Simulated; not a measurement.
Program: an electronic-structure code. Geometries: PBE0-D4/def2-TZVP. ΔE: electronic, gas phase. CCSD(T)/CBS adds triple-zeta CCSD(T) − MP2 to the extrapolated MP2 energy (def2 sets, frozen cores). Functionals use def2-TZVPP. B3LYP here is the variant with VWN-RPA as its local correlation; programs differ in this. HSE06 is defined as in plane-wave codes. One conformer a species, not always the lowest. Close contacts that the SMILES don't draw, and that count in the energies: Al···F 2.07 Å in `CC(F)[BH][AlH2]`.

Reaction (cleavage of the Al–B bond): `CC(F)[BH][AlH2]` + ethylmethylamine → `CC[N](C)[AlH2]` + `BC(C)F`

```json
{"level": "PBE-D4", "ΔE (kJ/mol)": "-83.6", "difference from CCSD(T)/CBS": "10.2"}
{"level": "revPBE-D4", "ΔE (kJ/mol)": "-86.0", "difference from CCSD(T)/CBS": "7.8"}
{"level": "BLYP-D4", "ΔE (kJ/mol)": "-96.1", "difference from CCSD(T)/CBS": "-2.3"}
{"level": "B97M-V", "ΔE (kJ/mol)": "-91.0", "difference from CCSD(T)/CBS": "2.8"}
{"level": "PBE0-D4", "ΔE (kJ/mol)": "-87.4", "difference from CCSD(T)/CBS": "6.4"}
{"level": "B3LYP-D4", "ΔE (kJ/mol)": "-97.7", "difference from CCSD(T)/CBS": "-3.9"}
{"level": "r2SCANh-D4", "ΔE (kJ/mol)": "-89.2", "difference from CCSD(T)/CBS": "4.6"}
{"level": "r2SCAN0-D4", "ΔE (kJ/mol)": "-91.3", "difference from CCSD(T)/CBS": "2.5"}
{"level": "HSE06-D4", "ΔE (kJ/mol)": "-87.5", "difference from CCSD(T)/CBS": "6.3"}
{"level": "BHLYP-D4", "ΔE (kJ/mol)": "-100.7", "difference from CCSD(T)/CBS": "-6.9"}
{"level": "CAM-B3LYP-D4", "ΔE (kJ/mol)": "-97.7", "difference from CCSD(T)/CBS": "-3.9"}
{"level": "ωB97X-V", "ΔE (kJ/mol)": "-90.8", "difference from CCSD(T)/CBS": "3.0"}
{"level": "ωB97M-V", "ΔE (kJ/mol)": "-92.3", "difference from CCSD(T)/CBS": "1.5"}
{"level": "B2PLYP", "ΔE (kJ/mol)": "-98.3", "difference from CCSD(T)/CBS": "-4.5"}
{"level": "PBE-QIDH", "ΔE (kJ/mol)": "-94.6", "difference from CCSD(T)/CBS": "-0.8"}
{"level": "PBE", "ΔE (kJ/mol)": "-81.1", "difference from CCSD(T)/CBS": "12.7"}
{"level": "revPBE", "ΔE (kJ/mol)": "-79.7", "difference from CCSD(T)/CBS": "14.1"}
{"level": "BLYP", "ΔE (kJ/mol)": "-90.8", "difference from CCSD(T)/CBS": "3.0"}
{"level": "PBE0", "ΔE (kJ/mol)": "-85.3", "difference from CCSD(T)/CBS": "8.5"}
{"level": "B3LYP", "ΔE (kJ/mol)": "-93.7", "difference from CCSD(T)/CBS": "0.1"}
{"level": "r2SCANh", "ΔE (kJ/mol)": "-88.5", "difference from CCSD(T)/CBS": "5.3"}
{"level": "HSE06", "ΔE (kJ/mol)": "-85.5", "difference from CCSD(T)/CBS": "8.3"}
{"level": "BHLYP", "ΔE (kJ/mol)": "-97.7", "difference from CCSD(T)/CBS": "-3.9"}
{"level": "CAM-B3LYP", "ΔE (kJ/mol)": "-95.5", "difference from CCSD(T)/CBS": "-1.7"}
{"level": "LC-ωPBE", "ΔE (kJ/mol)": "-87.6", "difference from CCSD(T)/CBS": "6.2"}
{"level": "RPA@PBE/def2-TZVPP", "ΔE (kJ/mol)": "-94.8", "difference from CCSD(T)/CBS": "-1.0"}
{"level": "HF/def2-SVP", "ΔE (kJ/mol)": "-92.4", "difference from CCSD(T)/CBS": "1.4"}
{"level": "MP2/def2-SVP", "ΔE (kJ/mol)": "-96.0", "difference from CCSD(T)/CBS": "-2.2"}
{"level": "CCSD/def2-SVP", "ΔE (kJ/mol)": "-88.1", "difference from CCSD(T)/CBS": "5.7"}
{"level": "CCSD(T)/def2-SVP", "ΔE (kJ/mol)": "-87.6", "difference from CCSD(T)/CBS": "6.2"}
{"level": "HF/def2-TZVPP", "ΔE (kJ/mol)": "-100.7", "difference from CCSD(T)/CBS": "-6.9"}
{"level": "MP2/def2-TZVPP", "ΔE (kJ/mol)": "-106.4", "difference from CCSD(T)/CBS": "-12.6"}
{"level": "SCS-MP2/def2-TZVPP", "ΔE (kJ/mol)": "-105.5", "difference from CCSD(T)/CBS": "-11.7"}
{"level": "CCSD/def2-TZVPP", "ΔE (kJ/mol)": "-96.7", "difference from CCSD(T)/CBS": "-2.9"}
{"level": "HF/def2-QZVPP", "ΔE (kJ/mol)": "-100.9", "difference from CCSD(T)/CBS": "-7.1"}
{"level": "MP2/def2-QZVPP", "ΔE (kJ/mol)": "-105.3", "difference from CCSD(T)/CBS": "-11.5"}
{"level": "SCS-MP2/def2-QZVPP", "ΔE (kJ/mol)": "-104.3", "difference from CCSD(T)/CBS": "-10.5"}
{"level": "HF/CBS(def2)", "ΔE (kJ/mol)": "-100.9", "difference from CCSD(T)/CBS": "-7.1"}
{"level": "MP2/CBS(def2)", "ΔE (kJ/mol)": "-104.5", "difference from CCSD(T)/CBS": "-10.7"}
{"level": "CCSD/CBS(def2)", "ΔE (kJ/mol)": "-94.7", "difference from CCSD(T)/CBS": "-0.9"}
{"level": "CCSD(T)/CBS", "ΔE (kJ/mol)": "-93.8", "difference from CCSD(T)/CBS": "0"}
```

**Question.** What do rigid-rotor, harmonic-oscillator terms from PBE0-D4/def2-TZVP frequencies (298.15 K, 1 bar) make of the CCSD(T)/CBS value? (Best estimate.)

**Answer.** The program gave: ΔZPE = -4.7 kJ/mol, ΔH = -98.4 kJ/mol, ΔS = 1 J/(mol·K), ΔG = -98.6 kJ/mol.

Largest T1 diagnostic among the species: 0.012.

At CCSD(T), def2-SVP lies +6.2 kJ/mol from the extrapolated value and def2-TZVPP −1.9 kJ/mol. From PBE to PBE0 (25 % exact exchange), in def2-TZVPP and without D4, ΔE moves by −4.2 kJ/mol. The D4 term adds −4.0 kJ/mol with B3LYP and −2.1 kJ/mol with PBE0; it sums over pairs of atoms, weighted by their polarisabilities, and B3LYP, whose exchange is more repulsive, gets the larger term.

CCSD(T)/CBS has its own doubt, a few kJ/mol and more with outer-core shells, so smaller differences from it don't rank the levels.

Wall times of runs on species here (10 to 15 atoms): revPBE-D4/def2-TZVPP single point (4 runs), 1.7 to 2.7 s each; BHLYP-D4/def2-TZVPP single point (4 runs), 2 to 3.8 s each; CAM-B3LYP-D4/def2-TZVPP single point (4 runs), 2.4 to 4.3 s each; CCSD(T)/def2-SVP single point (4 runs), 2.6 to 6 s each; wB97M-V/def2-TZVPP single point (4 runs), 9 to 13 s each; PBE0-D4/def2-TZVP vibrational analysis (4 runs), 99 s to 3.3 min each. They ran on 2 to 4 threads of AMD EPYC 7R13 or Arm Neoverse V2 (where recorded). Some hosts were shared with other jobs. The program was a development build.
